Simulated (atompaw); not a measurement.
Pseudopotential generation for zirconium: PAW (atompaw), PBE, scalar-relativistic.

Input for atompaw 4.2.0.5:

```
Zr 40
GGA-PBE scalarrelativistic loggrid 1500 logderivrange -6 5 276
5 5 4 0 0 0
5 0 1.5
5 1 0
4 2 2
0 0 0
c
c
c
v
v
c
c
v
v
c
v
2
2.50 2.10 2.25 1.35
n
n
y
1.2
n
custom rrkj gramschmidtortho sinc
3 0 troulliermartins
2.00
2.50
1.90
2.50
1.60
2.50
PWSCFOUT
UPFDX 0.0125d0 UPFXMIN -7.d0 UPFZMESH 40.d0
END
```

Command:

```bash
atompaw < Zr.input > Zr.log
```

Resulting log (summary file):

```
[... start of the log left out ...]
   Valence                  :     -306.46124639773427

 PAW parameters:
       lmax =            2
         rc =    2.5185249065646618
        irc =         1096
   rc_shape =    2.1041151706417183
    rc_vloc =    2.2532697358153855
    rc_core =    1.3597154493416683
   Vloc: Norm-conserving Troullier-Martins with l= 3;e=   0.0000E+00
   Projector type: RRKJ pseudization + Gram-Schmidt ortho.
   Sinc^2 compensation charge shape zeroed at   2.1041E+00

 Number of basis functions     6
 No.   n  nodes  l      Energy         Cp coeff         Occ
  1    4    3    0   -0.4239949E+01  0.1000000E+01  0.2000000E+01
  2    5    4    0   -0.5227137E+00  0.1072109E+01  0.1500000E+01
  3    4    2    1   -0.2620214E+01  0.1000000E+01  0.6000000E+01
  4    5    3    1   -0.2773101E+00 -0.3218767E+00  0.0000000E+00
  5    4    1    2   -0.4896125E+00  0.1000000E+01  0.2000000E+01
  6  999    2    2    0.1200000E+01 -0.6482910E+00  0.0000000E+00

 Eigenvalues of overlap operator (in the basis of projectors):
    1       -1.67115187E-01
    2        3.30071754E-01
    3        1.09154425E+00
    4        1.97833781E+00
    5        4.35552859E+00
    6        7.20417585E+01

The overlap operator has at least one negative eigenvalue!
It might be not positive definite...
Program is stopping.
This probably means that your projectors are too similar
or that your PAW basis is incomplete.
Advice: try to change your input parameters (f.i. : reference energies).
```

The run stopped because the overlap operator built from these waves and projectors is not positive definite.

The run took about 3 s on one core of a shared server CPU.
